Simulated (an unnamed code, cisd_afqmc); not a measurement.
Species: CdCl, charge 1, singlet. CdCl+ (SMILES [Cd+][Cl]).
B3LYP-D3(BJ)/def2-TZVP minimum from the unnamed code:
```xyz
2

Cd     0.0000     0.0000    -0.5928
Cl     0.0000     0.0000     1.6737
```
Charge +1, spin multiplicity 1.

Total energies in def2-SVP, 18 correlated electrons, 9 frozen orbitals. UHF or UKS for unpaired electrons; spin-orbit terms are left out. Cores are frozen in correlated methods (noble-gas shells, and filled d and f shells in the p block). Past Kr the def2 sets carry scalar-relativistic core potentials. The Monte Carlo rows (phaseless AFQMC, CISD trial, step 0.005/hartree) carry one-sigma bars that omit the constraint's bias. Outlying blocks are dropped, and bars are widened where a walk drifts. Over all cases where full CI ran beside it in this data, AFQMC minus full CI had a median of +0.1 mEh and passed +0.4 mEh in a tenth of the cases. The spin of CdCl+ ([Cl][Cd+], singlet) was assumed, and the state is the lowest solution found for it.

The bar of a AFQMC/CISD walk is widened from 0.39 mEh to the one in the table, since its error had not levelled off in the blocking analysis, or few joins of blocks were possible.

```csv
method,program,energy (Eh),minus CCSDTQ (mEh)
HF,unnamed code,-625.92872,396.79
MP2,unnamed code,-626.31191,13.60
CCSD,unnamed code,-626.31648,9.03
CCSD(T),unnamed code,-626.32469,0.82
CCSDT(Q),unnamed code,-626.32561,-0.10
CCSDTQ,unnamed code,-626.32551,0.00
AFQMC/CISD,cisd_afqmc,-626.3257 ± 0.0006,-0.2 ± 0.6
```

Rough core times of the unnamed code's runs on a shared machine: CCSD(T) under 20 s, CCSDT(Q) 40 s, CCSDTQ 50 min.
